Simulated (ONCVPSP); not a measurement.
# PBE ONCV dataset for germanium, fully relativistic all-electron reference.

ONCVPSP 4.0.1 input, shortened (lines: element, Z, core and valence counts, functional; n l f; lmax; l rc ep ncon nbas qcut; lloc lpopt rc5 dvloc0; l nproj debl; icmod fcfact rcfact), PBE, fully relativistic:

```
  Ge 32.00    5    3        4      upf
    1    0    2.00
    2    0    2.00
    2    1    6.00
    3    0    2.00
    3    1    6.00
    3    2   10.00
    4    0    2.00
    4    1    2.00
    2
    0    1.55    0.00    4    7    5.50
    1    2.20    0.00    5   10    4.40
    2    0.75    0.00    3    7   24.70
    4    2    0.55    6.00
    0    2    2.90
    1    2    2.20
    2    2    3.70
    3    2.25    1.30
```

Open shells are filled in proportion to 2j + 1.

All-electron outer shells of the reference configuration (PBE, scalar-relativistic, ld1.x):

| shell | level (eV) | outermost node (bohr) | outermost maximum (bohr) |
| --- | --- | --- | --- |
| 3s | -168.49 | 0.26 | 0.54 |
| 3p | -115.62 | 0.23 | 0.54 |
| 3d | -29.31 | – | 0.50 |
| 4s | -11.73 | 0.77 | 1.75 |
| 4p | -3.90 | 0.82 | 2.22 |

Problem. Estimate the cutoffs (Ha) at which the residual kinetic energy of the hardest occupied pseudo-wave falls to 1 and 0.1 mHa per electron.

Solution. 198 Ha and 227 Ha.

Problem. What does a ghost test show?

Solution. Ghosts flagged at negative energy: s at -120.8 eV; GHOST(+) flagged for p3/2 at 68.5 eV, p1/2 at 73.8 eV. A true bound ghost makes a file unfit for plane-wave use.

Problem. Which valence shell sets the plane-wave cutoff?

Solution. 3d: 198 Ha for 1 mHa per electron, against 9 Ha for 4s.

Its largest configuration-test error is +0.6 meV (3d10 4s2 4p0). 2 of 4 tests not solved or not reliable.

Cost: the ONCVPSP run behind this needed 7.3 s of wall time on one thread (processor not recorded).
